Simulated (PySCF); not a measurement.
**Unknown compound**

The spectra below were simulated for a compound C8H14OSi.

¹H NMR (300 MHz, computed): δ 7.58 (m, 1H), 7.12 (m, 1H), 4.44 (s, 3H), 1.30 (s, 9H).

¹³C{¹H} NMR (computed): δ 153.8 (C), 148.3 (CH), 143.9 (C), 130.3 (CH), 32.7 (CH3), 32.0 (C).

Theoretical values (PySCF 2.14.0 with density-fitted response routines): coordinates at the GFN2-xTB level, shielding tensors at PBE0/pcSseg-1 (GIAO). A single conformation, relativity neglected, no solvent, one averaged value for each set of equivalent atoms.

Referencing at the same level of theory: TMS for ¹H (σ = 31.72 ppm) and ¹³C (σ = 186.93 ppm).

Problem. Which of these isomers gave the spectra?
A. CC(C)(C)c1coc([SiH3])c1
B. C=CCC(=O)/C=C/[SiH](C)C
C. CO/C=C\[C@H](C)C1=C[SiH2]C1
D. CC#C[SiH2]OC/C=C/CC

Solution. A. 

- Rings plus π bonds: 3 (1 ring in the answer).
- 6 carbon signals for 8 carbons: some carbons are equivalent by symmetry or fast rotation.
- Carbon types of the structure: 3 × C, 2 × CH, 3 × CH3, leaving 3 H on heteroatoms.
- δC 153.8: substituted aromatic carbon next to the ring oxygen.
- δC 148.3: aromatic CH next to the ring oxygen.
- δC 143.9: substituted aromatic carbon.
- δC 130.3: aromatic CH; the aromatic region.
- δH 7.58: hydrogen on an aromatic CH next to the ring oxygen; aromatic region.

The others: CC#C[SiH2]OC/C=C/CC would give 8 carbon signals, not 6; CO/C=C\[C@H](C)C1=C[SiH2]C1 would give 8 carbon signals, not 6; C=CCC(=O)/C=C/[SiH](C)C would give 7 carbon signals, not 6.

Shifts are as computed. Against solution values, carbons near 30 ppm lie about +3 ppm off and those near 130 ppm about +5 ppm. Of 1211 compounds with measured shifts, 218 miss one by over three times the rms of a fit or turn the order of signals round; such compounds aren't used in these exercises. No couplings were computed; multiplicities are counted from neighbouring protons, with m where these are inequivalent, close in shift, in a saturated or five-membered ring or joined by F or P, and br s for small geminal =CH2 splittings.

Timing: 4 timed runs behind this (PBE0/pcSseg-1 NMR shielding; inputs of 24 atoms) took 2.1 to 3.4 min of wall time each, on one thread of Arm Neoverse N1 or Intel Xeon at 2.5 GHz. The hosts were shared with other jobs, which can slow a run.
